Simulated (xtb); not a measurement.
xtb input (GFN2-xTB):

```bash
xtb mol.xyz --gfn 2 --sp --chrg 0 --uhf 3
```
mol.xyz:
```
3

Ta     0.00201461     0.00147624     0.02351490
H      0.19356976    -1.58666482    -0.78495125
H     -0.34063629     1.47889920    -0.93163676
```

End of the output:

```
         :::::::::::::::::::::::::::::::::::::::::::::::::::::
         ::                     SUMMARY                     ::
         :::::::::::::::::::::::::::::::::::::::::::::::::::::
         :: total energy              -2.835909707498 Eh    ::
         :: gradient norm              0.027339297579 Eh/a0 ::
         :: HOMO-LUMO gap              0.041391690240 eV    ::
         ::.................................................::
         :: SCC energy                -2.839411878535 Eh    ::
         :: -> isotropic ES            0.001906859932 Eh    ::
         :: -> anisotropic ES          0.001621344297 Eh    ::
         :: -> anisotropic XC         -0.002547887829 Eh    ::
         :: -> dispersion             -0.000703844776 Eh    ::
         :: repulsion energy           0.003502171037 Eh    ::
         :: add. restraining           0.000000000000 Eh    ::
         :: total charge               0.000000000023 e     ::
         :::::::::::::::::::::::::::::::::::::::::::::::::::::

           -------------------------------------------------
          |                Property Printout                |
           -------------------------------------------------

    * Orbital Energies and Occupations

         #    Occupation            Energy/Eh            Energy/eV
      -------------------------------------------------------------
         1        2.0000           -0.5545548             -15.0902
         2        2.0000           -0.4182213             -11.3804
         3        1.0000           -0.3560019              -9.6873
         4        0.8445           -0.3359487              -9.1416
         5        0.7625           -0.3354490              -9.1280 (HOMO)
         6        0.3930           -0.3339279              -9.0866 (LUMO)
         7                         -0.2924646              -7.9584
         8                         -0.1844697              -5.0197
         9                         -0.0140846              -0.3833
        10                          0.3404365               9.2637
        11                          0.6228221              16.9479
      -------------------------------------------------------------
                  HL-Gap            0.0015211 Eh            0.0414 eV
             Fermi-level           -0.3607263 Eh           -9.8159 eV

     #   Z          covCN         q      C6AA      α(0)
     1  73 Ta       1.707     0.074   641.697    63.110
     2   1 H        0.854    -0.037     3.819     3.062
     3   1 H        0.854    -0.037     3.819     3.062

 Mol. C6AA /au·bohr⁶  :        844.994190
Note: The following floating-point exceptions are signalling: IEEE_DENORMAL
normal termination of xtb
 Mol. C8AA /au·bohr⁸  :     123213.983824
 Mol. α(0) /au        :         69.233750

Wiberg/Mayer (AO) data.
largest (>0.10) Wiberg bond orders for each atom

 ---------------------------------------------------------------------------
     #   Z sym  total        # sym  WBO       # sym  WBO       # sym  WBO
 ---------------------------------------------------------------------------
     1  73 Ta   1.679 --     2 H    0.839     3 H    0.839
     2   1 H    0.992 --     1 Ta   0.839     3 H    0.152
     3   1 H    0.992 --     1 Ta   0.839     2 H    0.152
 ---------------------------------------------------------------------------

Topologies differ in total number of bonds
Writing topology from bond orders to xtbtopo.mol

molecular dipole:
                 x           y           z       tot (Debye)
 q only:        0.011       0.008       0.124
   full:        0.113       0.083       1.318       3.369
molecular quadrupole (traceless):
                xx          xy          yy          xz          yz          zz
 q only:        0.390       0.161      -0.515      -0.033       0.026       0.125
  q+dip:       -0.170      -0.031       0.012       0.030       0.012       0.158
   full:       -0.118       0.008      -0.152       0.033       0.026       0.271

           -------------------------------------------------
          | TOTAL ENERGY               -2.835909707498 Eh   |
          | GRADIENT NORM               0.027339297579 Eh/α |
          | HOMO-LUMO GAP               0.041391690240 eV   |
           -------------------------------------------------

------------------------------------------------------------------------
------------------------------------------------------------------------
 total:
 SCF:
```
